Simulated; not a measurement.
All-electron atom: No IV in [Rn] 5f13.

Method: Dirac Kohn-Sham, LDA (Slater exchange, Perdew-Wang correlation), spin-unpolarised, spherical densities, point nucleus; open shells are shared between the two j in proportion to 2j + 1; computed with a radial shooting solver on a logarithmic mesh with Libxc functionals.

Energy parts (hartree):
total: -36792.3327
kinetic: 48489.2046
electron-nucleus: -98119.0003
Hartree: 13402.5532
exchange-correlation: -565.0902

Orbitals (lengths in bohr, moments of r in powers of bohr):
1s1/2: occ. 2; eigenvalue (hartree) -5509.555; <r^4> 1.098e-07; <r> 0.01158
2s1/2: occ. 2; eigenvalue (hartree) -1072.669; <r^4> 0.00001407; <r> 0.04773
2p1/2: occ. 2; eigenvalue (hartree) -1037.128; <r^4> 7.778e-06; <r> 0.03804
2p3/2: occ. 4; eigenvalue (hartree) -798.5169; <r^4> 0.00001800; <r> 0.04975
3s1/2: occ. 2; eigenvalue (hartree) -280.0084; <r^4> 0.0005012; <r> 0.1252
3p1/2: occ. 2; eigenvalue (hartree) -263.9794; <r^4> 0.0004171; <r> 0.1169
3p3/2: occ. 4; eigenvalue (hartree) -207.5212; <r^4> 0.0007657; <r> 0.1378
3d3/2: occ. 4; eigenvalue (hartree) -183.4434; <r^4> 0.0004712; <r> 0.1180
3d5/2: occ. 6; eigenvalue (hartree) -172.7910; <r^4> 0.0005554; <r> 0.1240
4s1/2: occ. 2; eigenvalue (hartree) -76.13400; <r^4> 0.009702; <r> 0.2697
4p1/2: occ. 2; eigenvalue (hartree) -68.73113; <r^4> 0.009635; <r> 0.2666
4p3/2: occ. 4; eigenvalue (hartree) -53.25808; <r^4> 0.01646; <r> 0.3063
4d3/2: occ. 4; eigenvalue (hartree) -41.91028; <r^4> 0.01626; <r> 0.2993
4d5/2: occ. 6; eigenvalue (hartree) -39.20362; <r^4> 0.01868; <r> 0.3105
4f5/2: occ. 6; eigenvalue (hartree) -24.23446; <r^4> 0.01692; <r> 0.2922
4f7/2: occ. 8; eigenvalue (hartree) -23.47343; <r^4> 0.01806; <r> 0.2975
5s1/2: occ. 2; eigenvalue (hartree) -18.49777; <r^4> 0.1542; <r> 0.5449
5p1/2: occ. 2; eigenvalue (hartree) -15.41322; <r^4> 0.1769; <r> 0.5603
5p3/2: occ. 4; eigenvalue (hartree) -11.30849; <r^4> 0.3078; <r> 0.6434
5d3/2: occ. 4; eigenvalue (hartree) -6.88440; <r^4> 0.4634; <r> 0.6995
5d5/2: occ. 6; eigenvalue (hartree) -6.28297; <r^4> 0.5440; <r> 0.7276
5f5/2: occ. 5.57143; eigenvalue (hartree) -1.39540; <r^4> 2.873; <r> 0.9943
5f7/2: occ. 7.42857; eigenvalue (hartree) -1.30456; <r^4> 3.338; <r> 1.026
6s1/2: occ. 2; eigenvalue (hartree) -3.46403; <r^4> 3.638; <r> 1.193
6p1/2: occ. 2; eigenvalue (hartree) -2.52816; <r^4> 5.665; <r> 1.319
6p3/2: occ. 4; eigenvalue (hartree) -1.87376; <r^4> 11.66; <r> 1.579
6d3/2: occ. 0; eigenvalue (hartree) -0.90567; <r^4> 47.73; <r> 2.194
6d5/2: occ. 0; eigenvalue (hartree) -0.86021; <r^4> 56.80; <r> 2.297
7s1/2: occ. 0; eigenvalue (hartree) -0.93065; <r^4> 109.7; <r> 2.819

The highest occupied level is 5f7/2 at -35.499 eV. Summed over all electrons, <r^2> = 47.11 bohr^2, which gives a Langevin (diamagnetic) susceptibility term of -37.3 x 10^-6 cm^3/mol.

Timing: the calculation behind this took 0.31 s of wall time on one thread (processor not recorded).
